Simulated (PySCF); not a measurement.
**How the electrostatic solvation energy scales with the dielectric constant**

System: H$_{3}$BOS, singlet, geometry from GFN2-xTB. Level: PBE0/6-31+G* in PySCF. Sums are taken with unrounded values, so a last digit can differ.

IEF-PCM at a fixed geometry gives E(solvent) - E(gas) = -6.93 kcal/mol in dimethylsulfoxide (ε = 46.826). Other solvents: dichloromethane (ε = 8.93), toluene (ε = 2.3741).

Q: Estimate the other solvents by scaling with f(ε) = (ε - 1)/(2ε + 1) (Onsager, for a dipole).

A: f = 0.4842 for dimethylsulfoxide; each estimate is -6.93 × f(ε)/0.4842.
| solvent | f(ε) | estimate (kcal/mol) | IEF-PCM run (kcal/mol) |
|---|---|---|---|
| dichloromethane | 0.4205 | -6.02 | -5.82 |
| toluene | 0.2390 | -3.42 | -3.04 |
The scaling leaves out higher multipoles, the cavity's shape and the solute's polarisation. Cavity and dispersion terms are in neither column.
